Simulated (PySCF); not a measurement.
Choosing a molecule for a target property.

Species are written as SMILES; each is one conformer at its optimised geometry, gas phase, non-relativistic unless stated. Electronic properties by PySCF.

Dipoles, sizes and rotational constants follow the conformer. The torsions of the flexible species, by atom-mapped SMILES:
- `[F:1]/[C:2](=[CH:3]/[CH2:4][Cl:5])[C:6]([F:7])([F:8])[F:9]`: C2–C3–C4–Cl5 114°, F1–C2–C6–F7 -121°
- `[CH2:1]=[CH:2]/[C:3]([Cl:4])=[CH:5]/[C:6](=[O:7])[Cl:8]`: C1–C2–C3–Cl4 0°, C3–C5–C6–O7 0°
- `[CH2:1]=[CH:2]/[C:3](=[CH:4]\[Cl:5])[C:6](=[O:7])[Cl:8]`: C1–C2–C3–C4 180°, C2–C3–C6–O7 0°
- `[F:1]/[C:2](=[CH:3]\[C:4]([F:5])([F:6])[F:7])[CH2:8][Cl:9]`: C2–C3–C4–F5 60°, F1–C2–C8–Cl9 179°
- `[N:1]#[C:2][c:3]1[cH:4][cH:5][cH:6][cH:7][c:8]1[CH:9]=[O:10]`: C7–C8–C9–O10 0°

Question: Wanted: static isotropic polarisability below 66 au (CAM-B3LYP/def2-SVPD) and HOMO energy below -9.7 eV (CAM-B3LYP/def2-SVPD), at GFN2-xTB geometries. Which candidate meets both?
A. `C=C/C(=C\Cl)C(=O)Cl`
B. `C=C/C(Cl)=C/C(=O)Cl`
C. `F/C(=C\C(F)(F)F)CCl`
D. `F/C(=C/CCl)C(F)(F)F`
E. `c1(C#N)ccccc1C=O`

Answer: C. Computed values:
| species | static isotropic polarisability | HOMO energy |
| --- | --- | --- |
| F/C(=C\C(F)(F)F)CCl | 65.3 au | -10.00 eV |
| F/C(=C/CCl)C(F)(F)F | 66.9 au | -9.84 eV |
| C=C/C(=C\Cl)C(=O)Cl | 96.1 au | -8.71 eV |
| c1(C#N)ccccc1C=O | 98.4 au | -9.49 eV |
| C=C/C(Cl)=C/C(=O)Cl | 101.4 au | -9.09 eV |

Question: Wanted: lowest triplet excitation (Tamm–Dancoff) above 4.2 eV (TDA CAM-B3LYP/def2-SVPD) and dipole moment below 5 D (CAM-B3LYP/def2-SVPD), at GFN2-xTB geometries. Which candidate meets both?
A. `C=C/C(Cl)=C/C(=O)Cl`
B. `F/C(CCl)=C\C(F)(F)F`
C. `F/C(=C/CCl)C(F)(F)F`
D. `N#Cc1ccccc1C=O`

Answer: B. Computed values:
```
            species  lowest triplet excitation (Tamm–Dancoff)  dipole moment
C=C/C(Cl)=C/C(=O)Cl                                   2.69 eV         4.65 D
     N#Cc1ccccc1C=O                                   3.16 eV         5.11 D
F/C(=C/CCl)C(F)(F)F                                   4.02 eV         2.02 D
F/C(CCl)=C\C(F)(F)F                                   4.31 eV         2.98 D
```

Question: Wanted: lowest singlet excitation between 3.9 eV and 4.3 eV (TDDFT CAM-B3LYP/def2-SVPD) and electronic spatial extent ⟨r²⟩ about the centre of nuclear charge above 1535 bohr² (CAM-B3LYP/def2-SVPD), at GFN2-xTB geometries. Which candidate meets both?
A. `c1(C#N)ccccc1C=O`
B. `F/C(=C\C(F)(F)F)CCl`
C. `F/C(=C/CCl)C(F)(F)F`
D. `C=C/C(Cl)=C/C(=O)Cl`
E. `C=C/C(=C\Cl)C(=O)Cl`

Answer: D. Computed values:
| species | lowest singlet excitation | electronic spatial extent ⟨r²⟩ about the centre of nuclear charge |
| --- | --- | --- |
| c1(C#N)ccccc1C=O | 3.68 eV | 1362 bohr² |
| C=C/C(Cl)=C/C(=O)Cl | 4.06 eV | 1679 bohr² |
| C=C/C(=C\Cl)C(=O)Cl | 4.47 eV | 1540 bohr² |
| F/C(=C/CCl)C(F)(F)F | 6.55 eV | 1530 bohr² |
| F/C(=C\C(F)(F)F)CCl | 7.29 eV | 1653 bohr² |

Timing: 5 timed runs behind this (TDDFT CAM-B3LYP/def2-SVPD; inputs of 12 to 15 atoms) took 22 s to 2.1 min of wall time each (median 69 s), on one thread of various AMD EPYC and Arm Neoverse processors (where recorded). Some hosts were shared with other jobs.
